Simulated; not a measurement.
Species: the titanium ion Ti2+. Configuration: [Ar] 3d1 4p1 (not the ground configuration).

Method: scalar-relativistic Kohn-Sham, SOGGA, spin-polarised, spherical densities, finite nucleus; open shells are filled with parallel spins first; Fermi nuclear charge, rms radius 3.5921 fm; computed with a radial shooting solver on a logarithmic mesh with Libxc functionals.

Energy parts (hartree):
| part | energy |
|---|---|
| total | -851.37517 |
| kinetic | 858.58738 |
| electron-nucleus | -2008.63750 |
| Hartree | 338.83705 |
| exchange-correlation | -40.16210 |

Orbitals (lengths in bohr, moments of r in powers of bohr; <r^-3> diverges for s and p1/2; r(max) is where P^2 peaks; r(90%) holds 90 % of the orbital's charge):
| orbital | occ. | eigenvalue (hartree) | <r^4> | <r^-3> | r(max) | r(90%) |
|---|---|---|---|---|---|---|
| 1s up | 1 | -179.5723 | 0.0001096 | - | 0.04559 | 0.124 |
| 1s down | 1 | -179.5711 | 0.0001096 | - | 0.04559 | 0.124 |
| 2s up | 1 | -20.60681 | 0.02761 | - | 0.2692 | 0.506 |
| 2s down | 1 | -20.59203 | 0.02753 | - | 0.2691 | 0.505 |
| 2p up | 3 | -17.21040 | 0.02227 | 264.0 | 0.2197 | 0.477 |
| 2p down | 3 | -17.19820 | 0.02219 | 264.3 | 0.2196 | 0.477 |
| 3s up | 1 | -3.16560 | 2.078 | - | 0.8659 | 1.48 |
| 3s down | 1 | -3.12132 | 2.072 | - | 0.8660 | 1.48 |
| 3p up | 3 | -2.28398 | 2.982 | 31.73 | 0.8948 | 1.63 |
| 3p down | 3 | -2.23925 | 2.961 | 31.72 | 0.8949 | 1.62 |
| 3d up | 1 | -0.96411 | 9.905 | 2.497 | 0.9309 | 2.17 |
| 3d down | 0 | -0.91638 | 9.326 | 2.524 | 0.9305 | 2.15 |
| 4p up | 1 | -0.55654 | 203.2 | 3.710 | 2.896 | 4.68 |

The highest occupied level is 4p up at -15.144 eV. The configuration is held as typed, so some empty levels lie below it. The spin density at the nucleus is -0.3340 e/bohr^3 (1s -0.0407, 2s -0.3530, 3s 0.0597).

Timing: the calculation behind this took 0.15 s of wall time on one thread (processor not recorded).
